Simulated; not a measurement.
The numbers below are computed, except where a source is named.
The fermium ion Fm32+, 68 electrons, occupied as [Xe] 4f14. Level of theory: Dirac Kohn-Sham, PBE, spin-unpolarised, spherical densities, finite nucleus; Fermi nuclear charge, rms radius 5.89 fm (estimated from 0.836 A^(1/3) + 0.57 fm) (a radial shooting solver on a logarithmic mesh with Libxc functionals).

Normalised radial functions P(r) = r R(r) (large component), r in bohr:

r           4f5/2    5p3/2
0.0008493  0.0000   0.0037
0.001106   0.0000   0.0059
0.00144    0.0000   0.0095
0.00186    0.0000   0.0149
0.002422   0.0000   0.0237
0.003154   0.0000   0.0373
0.004107   0.0000   0.0581
0.005348   0.0001   0.0889
0.006963   0.0002   0.1335
0.009067   0.0006   0.1949
0.01181    0.0014   0.2742
0.01537    0.0034   0.3668
0.01986    0.0080   0.4543
0.02586    0.0189   0.5098
0.03367    0.0436   0.4796
0.04384    0.0962   0.3081
0.05709    0.2010  -0.0233
0.07434    0.3916  -0.4314
0.0968     0.6990  -0.6915
0.126      1.1201  -0.5262
0.1641     1.5752   0.1235
0.212      1.8898   0.8202
0.2761     1.9017   0.9012
0.3595     1.5395   0.0333
0.4681     0.9600  -1.1418
0.6095     0.4319  -1.5939
0.7936     0.1267  -1.0981
1.033      0.0212  -0.4044
1.346      0.0017  -0.0725
1.752      0.0001  -0.0053

4f5/2: eigenvalue -1496.8 eV, 0 radial nodes, <r> = 0.294 bohr, 90 % of the charge inside 0.449 bohr. 5p3/2: eigenvalue -1091.9 eV, 3 radial nodes at r = 0.0562, 0.157, 0.362 bohr, <r> = 0.601 bohr, 90 % of the charge inside 0.841 bohr.

Run time: the calculation behind this took 0.15 s of wall time on one thread (processor not recorded).
